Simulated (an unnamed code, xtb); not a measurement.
## Ranking isomers of C2H4BBr

6 gas-phase structures of C2H4BBr, found in a search over its isomers (lower ones may exist). Each was relaxed with GFN2-xTB; where two conformers were screened, the lower at r2SCAN-D4/def2-SVP is listed:

A. `BC(=C)Br`, a singlet
B. `C=CBBr`, a singlet
C. `B/C=C/Br`, a singlet
D. `CC=BBr`, a singlet
E. `B/C=C\Br`, a singlet
F. `BrB1CC1`, a singlet

Question: Which do you expect lowest at r2SCAN-D4/def2-SVP, and how would the others follow?

Answer: Calculated order at r2SCAN-D4/def2-SVP: B (0.000), F (0.458), D (0.922), C (1.434), E (1.550), A (1.552) eV. Less than 1 kcal/mol parts E and A, so the order within that pair means little.

Energies above the lowest of each column, in eV; the last columns are at B3LYP/6-31G* geometries and were run for some of them only (a dash: not run or not comparable):

| structure | GFN2-xTB | HF/STO-3G | r2SCAN-D4/def2-SVP | B3LYP/6-31G* | CCSD(T)/def2-TZVP |
| --- | --- | --- | --- | --- | --- |
| B | 0.000 | 0.000 | 0.000 | 0.000 | 0.000 |
| F | 0.586 | 0.177 | 0.458 | 0.758 | 0.710 |
| D | 0.717 | 1.017 | 0.922 | – | – |
| C | 1.063 | 1.263 | 1.434 | – | – |
| E | 1.139 | 1.356 | 1.550 | – | – |
| A | 1.158 | 1.387 | 1.552 | – | – |

Every level run on B puts it lowest or level with the lowest. Flexible structures stand in one conformer each, not always the lowest. Frequencies (B3LYP/6-31G*) were run for B, F alone.

Over these structures GFN2-xTB departs from r2SCAN-D4/def2-SVP by 0.183 eV on average once a common shift is removed. The r2SCAN-D4/def2-SVP energy: about 1.7 s on a shared host. (unnamed code, xtb 6.7.1 (Pople sets with spherical d functions).)

Hardware for the timed runs behind this: 2 threads of Arm Neoverse V1. The machines were shared, and the unnamed code was a development build.
